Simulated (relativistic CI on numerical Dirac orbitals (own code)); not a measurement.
What each ingredient does to the levels of Fl⁶⁷⁺

Base calculation: Dirac-Coulomb-Breit CI, orbitals from a KLI potential per configuration, model QED, unscaled Slater integrals.

Configurations in the expansion (outside the closed core [Ar] 3d10): 4s2.4p6.4d10.4f, 4s2.4p6.4d9.4f2, 4s2.4p5.4d10.4f2, 4s2.4p6.4d10.5s, 4s2.4p4.4d10.4f3, 4s2.4p6.4d10.5p, 4s.4p6.4d10.4f2, 4s2.4p6.4d9.4f.5s, 4s2.4p6.4d8.4f2.5s, 4s2.4p6.4d10.5d, 4s2.4p6.4d9.5s2, 4s2.4p6.4d9.4f.5p, 4s2.4p6.4d10.5f, 4s2.4p6.4d9.5s.5p, 4p6.4d10.4f3, 4s2.4p6.4d10.5g. Levels of other configurations are missing.

Variants: (1) configuration mixing switched off; (2) only the first 3 configurations. Shifts of the energy above 4s2.4p6.4d10.4f 2F°_5/2, in eV, for the lowest level and the first level of each name with at least 55 % of one term (blank where a level changes its place among those of its configuration and J or its character, or is not in the variant):

| Level | Base | Δ(1) | Δ(2) |
| --- | --- | --- | --- |
| 4s2.4p6.4d10.4f 2F°_5/2 | 0.000 | 0.000 | 0.000 |
| 4s2.4p6.4d10.4f 2F°_7/2 | 51.385 | -0.006 | -0.009 |
| 4s2.4p6.4d9.4f2 4F_3/2 | 395.903 | -0.765 | -0.549 |
| 4s2.4p6.4d9.4f2 4K_15/2 | 448.439 | -0.822 | -0.606 |
| 4s2.4p6.4d9.4f2 2L_17/2 | 456.572 | -0.822 | -0.606 |
| 4s2.4p6.4d9.4f2 2K_15/2 | 472.200 | -0.822 | -0.605 |
| 4s2.4p6.4d9.4f2 2I_13/2 | 474.336 | -0.737 | -0.520 |
| 4s2.4p6.4d9.4f2 4K_17/2 | 499.368 | -0.822 | -0.606 |
| 4s2.4p6.4d9.4f2 4I_15/2 | 509.692 | -0.822 | -0.605 |

At this charge energies of transitions that change n are usually good to better than 1 %, and those within a shell (Δn = 0) to a few per cent.

Ionisation energy from the two ground configurations alone: base 4610.85 eV.

LS names give the leading component of a level, which can be under half, so a name can repeat, a term be missing and a line seem to break the LS rules.

Cost: 3 timed runs behind this took 0.27 to 2 s of wall time each, on one thread (processor not recorded).
